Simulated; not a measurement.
Tb2+, 63 electrons, occupied as [Xe] 4f9 (the NIST ground configuration).

All-electron calculation, Dirac Kohn-Sham, PBEsol, spin-unpolarised, spherical densities, finite nucleus; open shells fill j = l - 1/2 first; Fermi nuclear charge, rms radius 5.06 fm. Program: a radial shooting solver on a logarithmic mesh with Libxc functionals.

Energy parts (hartree):
total: -11713.4230
kinetic: 12807.4380
electron-nucleus: -28806.6196
Hartree: 4538.7370
exchange-correlation: -252.9783

Orbitals (lengths in bohr, moments of r in powers of bohr; <r^-3> diverges for s and p1/2):
\begin{tabular}{lrrrrrrr}
orbital & occ. & eigenvalue (hartree) & <r^4> & <r^-3> & <1/r> & <r> & small-component weight \\ \hline
1s1/2 & 2 & -1903.164 & 1.065e-06 & - & 73.07 & 0.02151 & 5.87e-02 \\
2s1/2 & 2 & -315.7528 & 0.0001677 & - & 17.47 & 0.09099 & 1.30e-02 \\
2p1/2 & 2 & -300.1436 & 0.0001034 & - & 17.45 & 0.07591 & 1.31e-02 \\
2p3/2 & 4 & -272.7244 & 0.0001371 & 10440 & 15.35 & 0.08285 & 1.21e-02 \\
3s1/2 & 2 & -70.40285 & 0.006478 & - & 6.374 & 0.2391 & 4.14e-03 \\
3p1/2 & 2 & -63.60591 & 0.005867 & - & 6.291 & 0.2287 & 4.08e-03 \\
3p3/2 & 4 & -57.94661 & 0.007243 & 2229 & 5.758 & 0.2419 & 3.80e-03 \\
3d3/2 & 4 & -46.21659 & 0.005201 & 375.9 & 5.639 & 0.2141 & 3.69e-03 \\
3d5/2 & 6 & -44.98133 & 0.005551 & 332.8 & 5.507 & 0.2182 & 3.61e-03 \\
4s1/2 & 2 & -14.33255 & 0.1601 & - & 2.664 & 0.5417 & 1.32e-03 \\
4p1/2 & 2 & -11.66966 & 0.1818 & - & 2.557 & 0.5529 & 1.24e-03 \\
4p3/2 & 4 & -10.40814 & 0.2249 & 497.3 & 2.374 & 0.5833 & 1.14e-03 \\
4d3/2 & 4 & -6.02000 & 0.3225 & 71.17 & 2.153 & 0.6181 & 9.70e-04 \\
4d5/2 & 6 & -5.79228 & 0.3458 & 62.05 & 2.107 & 0.6289 & 9.43e-04 \\
5s1/2 & 2 & -2.25299 & 5.845 & - & 1.004 & 1.326 & 2.70e-04 \\
5p1/2 & 2 & -1.53614 & 9.954 & - & 0.8820 & 1.493 & 2.12e-04 \\
5p3/2 & 4 & -1.37333 & 12.91 & 63.09 & 0.8181 & 1.592 & 1.87e-04 \\
4f5/2 & 6 & -0.62979 & 3.583 & 8.442 & 1.522 & 0.8863 & 5.37e-04 \\
4f7/2 & 3 & -0.60091 & 3.995 & 8.086 & 1.499 & 0.9038 & 5.25e-04 \\
\end{tabular}

The highest occupied level is 4f7/2 at -16.352 eV. Summed over all electrons, <r^2> = 38.84 bohr^2, which gives a Langevin (diamagnetic) susceptibility term of -30.8 x 10^-6 cm^3/mol. For comparison, the ionisation energy in NIST's Atomic Spectra Database is 21.82 eV (semi-empirical). In exact Kohn-Sham theory the highest level is minus the ionisation energy, but local and semilocal functionals leave it too shallow, through self-interaction and a potential that decays too fast; potentials with the right tail come closer.

Beside tabulated values, note that spin-unpolarised runs miss the spin-polarisation part of the exchange energy of open shells.

The calculation behind this took 0.2 s on one thread (processor not recorded).
